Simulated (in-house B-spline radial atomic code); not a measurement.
Spin-orbit splittings of orbital energies (j = l + 1/2 less j = l - 1/2) and ratios of mean radii (lower j over upper j) along the 39-electron series, configuration [Kr] 4d3. Computed with an all-electron radial atomic-structure program (B-spline basis): Dirac-Hartree-Fock, average of the configuration, finite nuclei.

| ion | Z | splitting of 3p (eV) | radius ratio of 3p | splitting of 4p (eV) | radius ratio of 4p | splitting of 2p (eV) | radius ratio of 2p |
| --- | --- | --- | --- | --- | --- | --- | --- |
| Rn47+ | 86 | 648.54 | 0.90461 | 206.42 | 0.93126 | 2756.62 | 0.84508 |
| Fr48+ | 87 | 688.16 | 0.90203 | 219.93 | 0.92941 | 2915.39 | 0.84087 |
| Ra49+ | 88 | 729.83 | 0.89939 | 234.18 | 0.92751 | 3082.06 | 0.83657 |
| Ac50+ | 89 | 773.69 | 0.89668 | 249.2 | 0.92556 | 3257.07 | 0.83219 |
| Th51+ | 90 | 819.79 | 0.89393 | 265.02 | 0.92357 | 3440.67 | 0.82771 |
| Pa52+ | 91 | 868.32 | 0.8911 | 281.7 | 0.92153 | 3633.51 | 0.82315 |
| U53+ | 92 | 919.29 | 0.88822 | 299.25 | 0.91945 | 3835.71 | 0.81849 |
| Np54+ | 93 | 972.96 | 0.88526 | 317.76 | 0.91731 | 4048.14 | 0.81374 |
| Pu55+ | 94 | 1029.3 | 0.88225 | 337.22 | 0.91513 | 4270.83 | 0.80889 |
| Am56+ | 95 | 1088.58 | 0.87916 | 357.72 | 0.91289 | 4504.66 | 0.80394 |
| Cm57+ | 96 | 1150.93 | 0.876 | 379.32 | 0.91059 | 4750.19 | 0.79888 |
| Bk58+ | 97 | 1216.45 | 0.87276 | 402.04 | 0.90824 | 5007.78 | 0.79372 |
| Cf59+ | 98 | 1285.31 | 0.86945 | 425.95 | 0.90583 | 5278.09 | 0.78845 |
| Es60+ | 99 | 1357.7 | 0.86606 | 451.11 | 0.90336 | 5561.87 | 0.78307 |
| Fm61+ | 100 | 1433.8 | 0.86259 | 477.59 | 0.90083 | 5859.71 | 0.77758 |
| Md62+ | 101 | 1513.82 | 0.85904 | 505.45 | 0.89824 | 6172.49 | 0.77196 |
| No63+ | 102 | 1597.95 | 0.8554 | 534.78 | 0.89558 | 6500.93 | 0.76623 |

**Question.** With what power of Z does the column «splitting of 3p (eV)» change over this range?

**Answer.** A fit of the logarithm of its size against log Z from Z = 86 to 102 has slope 5.28. An unscreened hydrogenic electron would give 4 at low Z; screening and relativity both raise the apparent power.

Cost: 17 timed runs behind this took 0.31 to 1.2 s of wall time each (median 0.81 s), on one thread (processor not recorded).
